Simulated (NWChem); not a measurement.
```json
[
 {"": "A", "SMILES": "IB", "formula": "BH2I", "geometry optimised at": "PBE0/def2-SVP"},
 {"": "B", "SMILES": "[Al]([Cl])([GeH3])[Cl]", "formula": "AlGeH3Cl2", "geometry optimised at": "PBE0/def2-SVP"},
 {"": "C", "SMILES": "[CH3][W](=[O])(=[O])[OH]", "formula": "CH4O3W", "geometry optimised at": "PBE0/def2-SVP"},
 {"": "D", "SMILES": "[O]=[Mo]([OH])([F])=[S]", "formula": "MoHSO2F", "geometry optimised at": "PBE0/def2-SVP"}
]
```

Rank by dipole moment, lowest first, as NWChem gives it at LC-BLYP (range parameter 0.33 per bohr)/def2-SVP; def2 core potentials past Kr. Flexible species stand in one conformer each, which need not be the lowest.

A (0.42 D), B (1.38 D), D (2.83 D), C (3.61 D)
